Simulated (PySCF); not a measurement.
This PySCF input asks for the NMR shieldings of `C=CCC(=O)C[SiH2][AsH2]`, C$_{5}$H$_{11}$AsOSi; the geometry comes from GFN2-xTB.

```python
import basis_set_exchange as bse
import numpy as np
from pyscf import gto, dft
from pyscf.prop import nmr

atoms = """
C    -3.387471   -1.296052   -0.292643
C    -2.333788   -1.087849    0.472616
C    -1.628188    0.227697    0.588548
C    -0.119664    0.078017    0.465385
O     0.457006   -0.883554    0.918973
C     0.587830    1.206943   -0.215761
Si    2.491678    0.945386   -0.313377
As    3.183084   -0.479388    1.373949
H    -3.825360   -0.509501   -0.886497
H    -3.865836   -2.258313   -0.350753
H    -1.901793   -1.884423    1.062237
H    -1.804394    0.632332    1.592493
H    -2.007790    0.946423   -0.138622
H     0.154132    1.323909   -1.209140
H     0.338523    2.122249    0.324877
H     3.052910    2.305135   -0.196669
H     2.752562    0.517997   -1.700756
H     4.643968   -0.233726    1.059885
H     3.202788   -1.664032    0.468121
"""
names = dict.fromkeys(["C", "O", "Si", "As", "H"], "pcSseg-1")
basis = {el: gto.basis.parse(bse.get_basis(n, elements=[el], fmt="nwchem")) for el, n in names.items()}
mol = gto.M(atom=atoms, basis=basis, charge=0, verbose=0)
mf = dft.RKS(mol, xc="PBE0")
mf.grids.level = 2
mf.grids.alignment = dft.numint.BLKSIZE   # the property module wants whole blocks of grid points
mf.conv_tol = 1e-9
mf.kernel()

calc = nmr.RKS(mf)   # GIAO
C = mf.mo_coeff
Co = C[:, mf.mo_occ > 0]
resp = mf.gen_response(singlet=True, hermi=2)
def vind(x):   # induced exchange potential for any number of trial vectors
    d = np.einsum("pi,xij,qj->xpq", C, 2 * x.reshape(-1, C.shape[1], Co.shape[1]), Co, optimize=True)
    return np.einsum("xpq,pi,qj->xij", resp(d - d.transpose(0, 2, 1)), C, Co, optimize=True).ravel()
mo1, _ = nmr.rhf.solve_mo1(calc, with_cphf=vind)
sigma = calc.kernel(mo1)
for i, s in enumerate(sigma):   # ppm
    print("%2d %-2s %9.2f" % (i, mol.atom_pure_symbol(i), np.trace(s) / 3))
```

Q: Give the expected output.

A: 
```
 0 C      65.16
 1 C      45.16
 2 C     132.30
 3 C     -30.45
 4 O    -315.01
 5 C     156.90
 6 Si    406.45
 7 As   1999.18
 8 H      26.40
 9 H      26.36
10 H      25.08
11 H      28.45
12 H      28.53
13 H      29.56
14 H      29.44
15 H      27.48
16 H      27.10
17 H      29.84
18 H      29.26
```

These numbers come from an equivalent density-fitted implementation of the same equations, which agrees with the script to about 0.01 ppm for H and up to a few tenths of a ppm for heavy atoms, so last digits may differ.

Relativistic effects, spin–orbit coupling among them, are left out; they matter for As and for the light atoms bonded to it.

Size and cost of the density-fitted run: 222 basis functions, 110 s wall time on 1 thread of an Arm Neoverse N1, shared host; peak memory 1.1 GiB.
